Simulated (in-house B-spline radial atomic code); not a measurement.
Orbital energies and mean radii along the 1-electron series, configuration 1s1. The effective charge is n√(-2ε), a non-relativistic measure. Computed with a radial B-spline atomic code at the basis-set limit: Dirac-Hartree-Fock, average of the configuration, finite nuclei.

For ions that NIST doesn't list, the configuration is carried over from the isoelectronic series.

```csv
ion,Z,energy of 1s1/2 (Eh),mean radius of 1s1/2 (bohr),effective charge of 1s1/2
Db104+,105,-6683.48,0.010944,115.62
Sg105+,106,-6845.51,0.010763,117.01
Bh106+,107,-7011.07,0.010584,118.42
Hs107+,108,-7180.38,0.010407,119.84
Mt108+,109,-7352.95,0.010232,121.27
Ds109+,110,-7529.53,0.010059,122.72
Rg110+,111,-7710.44,0.0098872,124.18
Cn111+,112,-7895.31,0.009717,125.66
Fl113+,114,?,?,?
Mc114+,115,?,?,?
Lv115+,116,?,?,?
Ts116+,117,-8888.25,0.0088864,133.33
Og117+,118,-9101.84,0.0087239,134.92
```

**Question.** Fill in the row of Fl113+.

**Answer.** energy of 1s1/2 (Eh): -8278.22; mean radius of 1s1/2 (bohr): 0.009381; effective charge of 1s1/2: 128.67.

**Question.** Fill in the row of Mc114+.

**Answer.** energy of 1s1/2 (Eh): -8476.79; mean radius of 1s1/2 (bohr): 0.0092146; effective charge of 1s1/2: 130.21.

**Question.** Fill in the row of Lv115+.

**Answer.** energy of 1s1/2 (Eh): -8679.91; mean radius of 1s1/2 (bohr): 0.0090501; effective charge of 1s1/2: 131.76.

**Question.** How does the screening of 1s1/2 change?

**Answer.** Z less the effective charge goes from -10.62 at Z = 105 to -16.92 at Z = 118.

Cost: 13 timed runs behind this needed 0.05 to 0.16 s of wall time each (median 0.1 s), on one thread (processor not recorded).
